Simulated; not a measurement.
Ag XLVII, configuration 1s0.5 2s0.5 (fractional occupations, a model configuration). Calculated with a radial shooting solver on a logarithmic mesh with Libxc functionals: scalar-relativistic Kohn-Sham, r2SCAN, spin-polarised, spherical densities, finite nucleus; open shells are filled with parallel spins first (spin-orbit coupling, left out, can overturn this in heavy ions); meta-GGA in the generalised Kohn-Sham scheme; Fermi nuclear charge, rms radius 4.5454 fm.

Unscreened Slater integrals over Kohn-Sham orbitals (hartree). They are taken over the spin-up orbitals.

| integral | value |
|---|---|
| F0(2s,2s) | 7.3446 |
| F0(2s,1s) | 10.298 |
| G0(2s,1s) | 1.0758 |
| F0(1s,1s) | 30.820 |

Time and hardware: the run behind this took 0.05 s of wall time on one thread (processor not recorded).
